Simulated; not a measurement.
Reactions of C$_{4}$H$_{11}$B, SMILES `BC(C)(C)C`.

Program: an electronic-structure code. Geometries: PBE0-D4/def2-TZVP. ΔE: electronic, gas phase. CCSD(T)/CBS adds triple-zeta CCSD(T) − MP2 to the extrapolated MP2 energy (def2 sets, frozen cores). This one scheme is used for every species. Double bonds are as drawn, so ΔE can hold a change between cis and trans. Functionals use def2-TZVPP. B3LYP here is the variant with VWN-RPA as its local correlation; programs differ in this. For As, Br, Se outer-core shells are correlated without core-valence functions, which leaves a few kJ/mol of doubt a bond. Scalar relativity is left out up to krypton. Each species was taken in one conformer, which may not be the lowest. Close contacts that the SMILES don't draw, and that count in the energies: Br···B 2.32 Å in `BCBr`; Br···B 2.47 Å in `CBCBr`; H···Al 1.99 Å in `B[NH][AlH][Cl]`.

```
                                                                  reaction  CCSD(T)/CBS(def2) (kcal/mol)
                 `BC(C)(C)C` + `O/C=C/[SiH3]` → `B[SiH2]/C=C/O` + `CC(C)C`                           6.0
`BC(C)(C)C` + `[CH3][Al]([CH3])[NH2]` → `B[NH][Al]([CH3])[CH3]` + `CC(C)C`                         -33.7
                                  `BC(C)(C)C` + H₂Se → `B[SeH]` + `CC(C)C`                             ?
                                 `BC(C)(C)C` + `BCBr` → `CBCBr` + `BC(C)C`                         -10.3
                `BC(C)(C)C` + `[SiH3]C[AsH2]` → `B[AsH]C[SiH3]` + `CC(C)C`                          -8.5
                           `BC(C)(C)C` + `N=C(N)S` → `CSC(=N)N` + `BC(C)C`                             ?
              `BC(C)(C)C` + `[NH2][AlH][Cl]` → `B[NH][AlH][Cl]` + `CC(C)C`                         -31.2
                         `BC(C)(C)C` + `CC(C)CO` → `CC(C)COC(C)(C)C` + BH₃                             ?
                                    `BC(C)(C)C` + H₂O → tert-butanol + BH₃                          14.3
```

(1) Fill in the missing values. (An estimate is asked.)

Largest T1 diagnostic: 0.014, for `B[AsH]C[SiH3]`.

Results:

(1) The program gave: `BC(C)(C)C` + H₂Se → `B[SeH]` + `CC(C)C`: -24.8 kcal/mol; `BC(C)(C)C` + `N=C(N)S` → `CSC(=N)N` + `BC(C)C`: +2.3 kcal/mol; `BC(C)(C)C` + `CC(C)CO` → `CC(C)COC(C)(C)C` + BH₃: +11.5 kcal/mol.

Wall times of runs on species here (3 to 27 atoms): PBE0-D4/def2-TZVPP single point (22 runs), 0.2 to 8.5 s each on 2 to 4 threads, plus one NVIDIA H100 GPU for one of the runs; PBE0-D4/def2-TZVP relaxation (22 runs), 0.8 s to 2.7 min each on 2 to 4 threads, plus one NVIDIA H100 GPU for one of the runs; PBE0-D4/def2-TZVP vibrational analysis (14 runs), 0.8 s to 5.3 min each on 2 to 4 threads; CCSD(T)/def2-TZVPP single point (22 runs), 0.3 s to 18 min each on 2 to 4 threads, plus one NVIDIA H100 GPU for one of the runs. They ran on various AMD EPYC, Arm Neoverse and Intel Xeon processors (where recorded). Some hosts and some GPUs were shared with other jobs. The program was a development build.
